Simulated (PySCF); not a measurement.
Structure problem from calculated spectra and properties.

Formula: C7H5FN2.

| Property | Result |
| --- | --- |
| NMR, other nuclei | isotropic shieldings of nuclei other than C and H, by class: -85 (1 N), 68 (1 N), 292 (1 F) ppm [GIAO PBE0/pcSseg-1] |
| 1H NMR | chemical shifts (computed TMS as zero) by class: 9.59 (1 H), 8.22 (1 H), 7.62 (1 H), 7.40 (1 H), 7.16 (1 H) ppm [GIAO PBE0/pcSseg-1] |
| Dipole | 2.82 D [PBE0/pcSseg-1] |
| 13C NMR | chemical shifts (computed TMS as zero) by class: 166.1 (1 C), 147.5 (1 C), 134.4 (1 C), 132.4 (1 C), 119.0 (1 C), 111.4 (1 C), 108.4 (1 C) ppm [GIAO PBE0/pcSseg-1] |
| Rotational structure | rotational constants A, B, C: 2.253, 1.472, 0.891 GHz [GFN2-xTB] |

The electronic properties come from PySCF, for the isolated species, density fitting. Levels stand in brackets. Isolated species at its GFN2-xTB geometry, gas phase. Each NMR value is the plain mean over a class of atoms that symmetry, rotation or inversion makes alike.

Question: Propose a structure and show how it fits.

Answer: Numbering: `[F:1][c:2]1[cH:3][cH:4][cH:5][c:6]2[nH:7][n:8][cH:9][c:10]12`. Its formula, C7H5FN2, gives 6 degrees of unsaturation: 2 rings and 4 π bonds in the structure found (Kekulé form). 7 carbons fall into 7 classes; from least to most shielded: aromatic C–F carbon [C2] (166.1 ppm), ring-fusion aromatic carbon [C6] (147.5 ppm), aromatic CH next to a ring nitrogen [C9] (134.4 ppm), aromatic CH carbon [C4] (132.4 ppm), ring-fusion aromatic carbon [C10] (119.0 ppm), aromatic CH carbon [C3] (111.4 ppm), aromatic CH carbon [C5] (108.4 ppm). Hydrogen classes from least to most shielded: 1 H on a pyrrole-type nitrogen, N7 (9.59 ppm), 1 H on an aromatic CH next to a ring nitrogen, C9 (8.22 ppm), 1 H on an aromatic CH carbon, C4 (7.62 ppm), 1 H on an aromatic CH carbon, C5 (7.40 ppm), 1 H on an aromatic CH carbon, C3 (7.16 ppm). The other shieldings belong to: -85 ppm, pyridine-type nitrogen [N8]; 68 ppm, pyrrole-type nitrogen [N7]; 292 ppm, aryl fluorine [F1]. The optimised geometry has point group Cs and is an asymmetric top. Structure: `Fc1cccc2[nH]ncc12`. Computed isomers that give other values at the same levels: `C#Cc1nnc(C)cc1F` (13C chemical shifts (computed TMS as zero) by class: 175.6 (1 C), 162.6 (1 C), 140.3 (1 C), 115.6 (1 C), 98.2 (1 C), 80.6 (1 C), 25.1 (1 C) ppm); `Cc1ncc(C#N)cc1F` (rotational constant A: 3.065 GHz; this holds for the one conformer computed); `C#Cc1ncc(C)c(F)n1` (13C chemical shifts (computed TMS as zero) by class: 178.1 (1 C), 166.0 (1 C), 154.7 (1 C), 122.7 (1 C), 86.6 (1 C), 86.4 (1 C), 14.3 (1 C) ppm). The assignments are read from this structure; whether some other isomer fits the data as well wasn't checked.

Time and hardware: 4 timed runs behind this (inputs of 15 atoms) took 26 s to 2.9 min of wall time each, on one thread of Arm Neoverse V1 (where recorded). Some hosts were shared, so the times are rough.
